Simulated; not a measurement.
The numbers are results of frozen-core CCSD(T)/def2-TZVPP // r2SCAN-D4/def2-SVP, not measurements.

Input:
```yaml
crystal:
  periodic: [false, false, false]
  atoms:
    - { symbol: Zr, position_ang: [0.236001, -0.019575, 0.074227] }
    - { symbol: F, position_ang: [-1.200841, -1.056895, -0.678587] }
    - { symbol: O, position_ang: [1.72032, -0.056461, -1.152127] }
    - { symbol: H, position_ang: [2.501821, -0.022431, -1.704823] }
    - { symbol: O, position_ang: [0.734797, -0.804483, 1.760549] }
    - { symbol: H, position_ang: [1.045724, -1.128259, 2.606678] }
    - { symbol: O, position_ang: [-0.385522, 1.785443, 0.327395] }
    - { symbol: H, position_ang: [-0.612575, 2.702221, 0.486522] }
basis:
  gaussian: { orbitals: def2-TZVPP }
correlation:
  method: ccsd_t
```

Output:

```
WARN dft: RAYON_NUM_THREADS=2 ignored (pool sized by the plan → 2); use --threads N
Functional definition: HF
1432 factors; integrals over basis functions are off by at most 8.6e-4 eV
mean field evaluation 1: about -10134.1436 eV, gradient 7.5e1 eV
mean field evaluation 2: about -10134.2630 eV, gradient 7.5e1 eV
mean field evaluation 4: about -10143.1080 eV, gradient 2.7e0 eV
mean field evaluation 8: about -10143.1729 eV, gradient 1.6e-1 eV
mean field evaluation 16: about -10138.1127 eV, gradient 5.7e1 eV
mean field -10143.17298360 eV, -372.7547318576 hartree, gradient 2.3e-6 eV, S^2 0.000000; 0 other end points of the search recorded, 0 dependent functions left out
4 core orbitals not correlated
reference -10143.17298360 eV, -372.7547318576 hartree; 20, 20 occupied and 198, 198 virtual orbitals, 1432 factors
second order -36.15828421 eV of doubles, -0.00000000 eV of singles
cycle   1  -34.98436524 eV  change     1.2e0 eV  update   1.7e-1
cycle   2  -35.81989062 eV  change   -8.4e-1 eV  update   6.5e-2
cycle   3  -36.05198141 eV  change   -2.3e-1 eV  update   2.8e-2
cycle   4  -36.03607641 eV  change    1.6e-2 eV  update   8.5e-3
cycle   5  -36.02370295 eV  change    1.2e-2 eV  update   2.7e-3
cycle   6  -36.02485225 eV  change   -1.1e-3 eV  update   1.1e-3
cycle   7  -36.02520713 eV  change   -3.5e-4 eV  update   2.9e-4
cycle   8  -36.02490163 eV  change    3.1e-4 eV  update   1.3e-4
cycle   9  -36.02490811 eV  change   -6.5e-6 eV  update   2.9e-5
perturbative correction -1.37017641 eV, -0.0503530542 hartree
Total energy: -10180.56806811 eV, -374.1289758662 hartree
```

Cost: roughly 15 core-minutes.
